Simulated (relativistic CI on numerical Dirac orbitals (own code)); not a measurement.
**Db XCVI: sensitivity of the levels to the model**

Base calculation: Dirac-Coulomb-Breit CI, orbitals from a KLI potential per configuration, QED by a radiative potential, unscaled Slater integrals.

Configurations in the expansion (outside the closed core 1s2): 2s²2p⁶, 2s²2p⁵3s, 2s²2p⁵3p, 2s²2p⁵3d, 2s2p⁶3s, 2s2p⁶3p, 2s²2p⁵4s, 2s²2p⁵4p, 2s2p⁶3d, 2s²2p⁵4d, 2s²2p⁵4f, 2s²2p⁴3s², 2s²2p⁴3s3p, 2s²2p⁴3s3d, 2s²2p⁴3p², 2s²2p⁴3p3d. Levels of other configurations are missing.

Variants: (1) P86 correlation estimate; (2) one mean potential for all configurations. Shifts of the energy above 2s²2p⁶ ¹S0, in eV, for the lowest level and the first level of each name with at least 55 % of one term (blank where a level changes its place among those of its configuration and J or its character, or is not in the variant):

```tsv
Level	Base	Δ(1)	Δ(2)
2s²2p⁶ ¹S0	0.0	0.0	0.0
2s²2p⁵3s ³P°2	16386.6	+1.2	-4.8
2s²2p⁵3s ¹P°1	16401.6	+1.2	-4.8
2s²2p⁵3p ³D3	18827.4	+1.2	-4.6
2s²2p⁵3p ¹P1	18829.6	+1.2	-4.6
2s²2p⁵3p ³P2	18850.7	+1.2	-4.6
2s²2p⁵3p ¹S0	18947.7	+1.2	-2.9
2s²2p⁵3d ³P°0	19078.4	+1.1	-5.3
2s²2p⁵3d ³P°1	19091.5	+1.1	-5.3
2s²2p⁵3d ³F°4	19510.8	+1.1	-5.2
2s²2p⁵3d ³D°3	19539.5	+1.1	-5.2
2s²2p⁵3d ¹P°1	19579.7	+1.1	-5.2
2s²2p⁵3s ³P°0	24093.7	+1.2	-4.1
2s²2p⁵3s ³P°1	24095.7	+1.2	-4.0
```

At this charge energies of transitions that change n are usually good to better than 1 %, and those within a shell (Δn = 0) to a few per cent.

Ionisation energy from the two ground configurations alone: base 33764.2 eV. The NIST ASD value (theoretical) is 33800 eV.

LS names give the leading component of a level, which can be under half, so a name can repeat, a term be missing and a line seem to break the LS rules.

Cost: 3 timed runs behind this took 0.64 to 0.79 s of wall time each, on one thread (processor not recorded).
